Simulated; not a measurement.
Yb10+, configuration [Kr] 4d10 4f11.75 5s2 5p0.25 (fractional occupations, a model configuration). Method: scalar-relativistic Kohn-Sham, MS2 meta-GGA, spin-polarised, spherical densities, finite nucleus; open shells are filled with parallel spins first (spin-orbit coupling, left out, can overturn this in heavy ions); meta-GGA in the generalised Kohn-Sham scheme; Fermi nuclear charge, rms radius 5.3108 fm; computed with a radial shooting solver on a logarithmic mesh with Libxc functionals.

Radial electron density D(r) = 4 pi r^2 rho(r):

```
   r/bohr * D(r) (the largest magnitude, 127, reaches the edge; | marks zero)
0.0008225 | *
0.0009499 | *
 0.001088 |  *
 0.001247 |   *
  0.00144 |    *
  0.00165 |     *
  0.00189 |      *
 0.002183 |       *
 0.002501 |         *
 0.002865 |           *
 0.003283 |              *
 0.003791 |                *
 0.004343 |                   *
 0.004976 |                       *
 0.005747 |                          *
 0.006584 |                             *
 0.007543 |                                 *
 0.008711 |                                    *
 0.009981 |                                      *
  0.01143 |                                       *
  0.01321 |                                        *
  0.01513 |                                        *
  0.01733 |                                       *
  0.02002 |                                     *
  0.02293 |                                    *
  0.02628 |                                   *
  0.03035 |                                    *
  0.03477 |                                       *
  0.03983 |                                           *
    0.046 |                                                 *
   0.0527 |                                                    *
  0.06038 |                                                      *
  0.06917 |                                                     *
  0.07989 |                                                *
  0.09153 |                                            *
   0.1049 |                                         *
   0.1211 |                                          *
   0.1387 |                                             *
    0.159 |                                                *
   0.1836 |                                                *
   0.2103 |                                          *
    0.241 |                                 *
   0.2783 |                          *
   0.3188 |                       *
   0.3653 |                        *
   0.4218 |                           *
   0.4833 |                           *
   0.5537 |                        *
   0.6395 |                  *
   0.7326 |            *
   0.8394 |        *
   0.9694 |     *
    1.111 |  *
    1.272 | *
    1.458 |*
    1.684 *
    1.929 *
     2.21 *
    2.552 *
    2.924 *
     3.35 *
```

D(r) has 4 maxima, at r = 0.0134, 0.0609, 0.169, 0.457 bohr, and minima at 0.0259, 0.110, 0.324 bohr, inside which lie 1.92, 11.10, 29.77 electrons.

Cost: the calculation behind this needed 0.24 s of wall time on one thread of Arm Neoverse V2. The host was shared with other jobs, which can slow a run.
